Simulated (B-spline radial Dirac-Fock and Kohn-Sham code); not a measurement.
# Form factor and incoherent scattering function of Fr⁴²⁺

System: Fr⁴²⁺, [Kr] 4d9.

Method: relativistic Hartree-Fock (Dirac-Fock) wave functions, averaged over the configuration. Computed with a radial B-spline solver. f₀ is the Fourier transform of the spherical electron density, S the Waller-Hartree incoherent function, and s = sin θ/λ.

```tsv
s (Å⁻¹)	f₀	S
0	45.000	0.000
0.05	44.949	0.042
0.1	44.796	0.168
0.15	44.542	0.375
0.2	44.191	0.660
0.25	43.746	1.018
0.3	43.212	1.443
0.35	42.594	1.928
0.4	41.900	2.467
0.45	41.135	3.051
0.5	40.307	3.672
0.6	38.495	4.999
0.7	36.529	6.391
0.8	34.475	7.803
0.9	32.396	9.202
1	30.345	10.567
1.1	28.371	11.887
1.2	26.508	13.159
1.4	23.209	15.560
1.6	20.535	17.789
1.8	18.445	19.850
2	16.826	21.731
2.5	13.978	25.610
3	11.739	28.487
3.5	9.693	30.724
4	7.961	32.561
5	5.769	35.437
6	4.758	37.563
```

f₀ starts at the number of electrons, 45, and has fallen to half at s ≈ 1.45 Å⁻¹. The sum of ⟨r²⟩ over the electrons is 2.785 bohr².
